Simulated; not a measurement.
`[NH2][GeH2][CH2]Cl` + H₂Se → `Cl[CH2][GeH2][SeH]` + NH₃  (ligand exchange at a Ge–N bond)

Program: an electronic-structure code. Geometries: PBE0-D4/def2-TZVP. ΔE: electronic, gas phase. CBS: MP2 limit from def2 TZ/QZ plus the TZ coupled-cluster correction, frozen cores. This one scheme is used for every species. DFT in def2-TZVPP. B3LYP here is the variant with VWN-RPA as its local correlation; programs differ in this. For Ge, Se outer-core shells are correlated without core-valence functions, which leaves a few kJ/mol of doubt a bond. Scalar relativity is left out up to krypton. Each species was taken in one conformer, which may not be the lowest.

`[NH2][GeH2][CH2]Cl`:

```xyz
10

N    -0.481    1.170    1.300
Ge   -0.364    0.617   -0.445
C     0.431   -1.182   -0.630
Cl    2.017   -1.218    0.187
H     0.406    1.155    1.785
H    -1.156    0.659    1.851
H     0.539    1.607   -1.194
H    -1.793    0.587   -1.017
H    -0.193   -1.945   -0.164
H     0.592   -1.450   -1.674
```

H₂Se:

```xyz
3

Se    0.418   -0.006   -0.542
H     0.234   -0.879    0.622
H    -0.652    0.885   -0.081
```

`Cl[CH2][GeH2][SeH]`:

Cartesian coordinates in Å:
```
Cl 1.920 1.059 1.115
C 0.254 0.447 1.171
Ge -0.479 0.259 -0.645
Se 0.711 -1.369 -1.854
H 0.267 -0.514 1.683
H -0.343 1.151 1.752
H -1.961 -0.147 -0.554
H -0.299 1.582 -1.399
H -0.070 -2.467 -1.268
```

NH₃:

Cartesian coordinates in Å:
```
N 0.042 -0.183 -0.210
H -0.935 0.065 -0.118
H 0.339 -0.561 0.681
H 0.555 0.678 -0.353
```

```csv
level,ΔE (kJ/mol)
B3LYP-D4,-57.3
ωB97M-V,-54.5
B2PLYP,-53.8
PBE,-58.9
PBE0,-59.1
SCS-MP2/def2-QZVPP,-54.2
HF/CBS(def2),-48.8
MP2/CBS(def2),-60.8
```

(1) What does CCSD(T)/CBS give? (An estimate is asked.)

Largest T1 diagnostic among the species: 0.010.

Results:

(1) Computed: -56.2 kJ/mol. The listed levels differ from it by -1.1, 1.7, 2.4, -2.7, -2.9, 2.0, 7.4, -4.6 kJ/mol.

The D4 term adds −3.5 kJ/mol with B3LYP and −1.9 kJ/mol with PBE0; it sums over pairs of atoms, weighted by their polarisabilities, and B3LYP, whose exchange is more repulsive, gets the larger term.

CCSD(T)/CBS has its own doubt, a few kJ/mol and more with outer-core shells, so smaller differences from it don't rank the levels.

Wall-clock times of runs on species here (3 to 10 atoms): B97M-V/def2-TZVPP single point (2 runs), 1.2 to 2.3 s each on 2 threads; B3LYP-D4/def2-TZVPP single point (4 runs), 0.81 to 6.5 s each on 2 to 4 threads; PBE0-D4/def2-TZVP vibrational analysis (2 runs), 4.5 to 7.5 s each on 2 threads; CCSD(T)/def2-QZVPP single point (2 runs), 7.5 to 10 s each on 2 threads; PBE0-D4/def2-TZVP relaxation (4 runs), 2.4 to 57 s each on 2 to 4 threads; CCSD(T)/def2-TZVPP single point (4 runs), 1.4 s to 4.3 min each on 2 to 4 threads. They ran on AMD EPYC 7R13 or Arm Neoverse V1. The hosts were shared, and the program was a development build.
